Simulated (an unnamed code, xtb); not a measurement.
One start relaxed at several levels (xtb for GFN2-xTB, else the unnamed code in def2-TZVP; the unnamed code runs restricted): C2H9FSi2 (intended: SMILES CC(F)([SiH3])[SiH3]), flat 2D drawing with 0.05 A of noise.

```xyz
14

C     -1.1447     0.3414     0.1185
C      0.3566    -0.1920    -0.0099
F      1.9906    -0.6275    -0.3720
Si     0.2698    -1.3023     1.1140
Si     0.6393     1.0891    -1.3152
H     -1.2150     1.2139    -0.5652
H     -1.3254    -0.3098     0.9462
H     -2.2056     0.7014     0.3769
H     -1.1924    -0.9962     1.4598
H      1.5658    -1.6444     0.9301
H      0.1552    -2.3914     2.1549
H      2.0140     0.6146    -1.5563
H     -0.7632     1.4799    -1.1400
H      0.8549     2.0234    -2.1420
```
Charge 0, spin multiplicity 1.

Bonds are judged by distance (1.2 times the sum of covalent radii, 1.32 for bridging hydrogen, 1.5 where pieces are held stiffly; atoms across a flat four-ring of two O, N, S or halogen bridges, and doubly bridged s-block atoms, are not joined).

```csv
level,first stationary point,lowering from it (kcal/mol),final structure,point group,C–C bonds (Å),C–Si bonds (Å),F–Si bonds (Å),lowest mode (cm⁻¹),"rough cost (core-s, shared machine)"
GFN2-xTB,minimum,0.0,C[C@@H]([SiH3])[SiH2]F,C1,1.531,1.896 to 1.912,1.613,55,-
PBE,very flat minimum (lowest mode 16 cm⁻¹; its symmetry is not resolved),0.0,"complex of C2H7FSi2 + H2 (closest contact H···H 3.3 Å), C=C([SiH3])[SiH2]F.[H][H]",C1,1.349,1.865 to 1.880,1.623,16,900
PBE0,minimum of the loosely bound pieces,0.0,"separated C2H7FSi2 + H2 (closest contact H···H 3.3 Å), C=C([SiH3])[SiH2]F.[H][H]",C1,1.338,1.854 to 1.870,1.603,27,1000
```

GFN2-xTB: The intended structure (SMILES CC(F)([SiH3])[SiH3]) lies 44.4 kcal/mol higher at this level.
PBE: The intended structure (SMILES CC(F)([SiH3])[SiH3]) lies 17.4 kcal/mol higher at this level.
PBE, PBE0: Distances between the pieces and their soft modes are only loosely converged.
PBE0: The intended structure (SMILES CC(F)([SiH3])[SiH3]) lies 16.7 kcal/mol higher at this level.
